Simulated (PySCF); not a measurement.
Harmonic spectrum computed at PBE0 in the def2-TZVP basis family (core potentials from Rb on, PySCF, no spin–orbit coupling):

```json
{"symmetry": "a'", "ω (cm⁻¹)": "218", "IR (km/mol)": "4.0"}
{"symmetry": "a'", "ω (cm⁻¹)": "368", "IR (km/mol)": "45.8"}
{"symmetry": "a'", "ω (cm⁻¹)": "889", "IR (km/mol)": "55.8"}
```

Problem. Which molecule gave it? In each, all ligands are bound to the one heavy central atom.
A. BrOCl (singlet)
B. BOCl (singlet)
C. LaOCl (singlet)
D. IOCl (singlet)
E. GaOCl (singlet)

Solution. A. It has Cs symmetry with Br–Cl 2.218 Å, Br–O 1.648 Å.

Timing: 5 timed runs behind this (inputs of 3 atoms) took 13 to 52 s of wall time each (median 20 s), on 2 to 4 threads of Arm Neoverse V2 (where recorded). Some hosts were shared with other jobs.
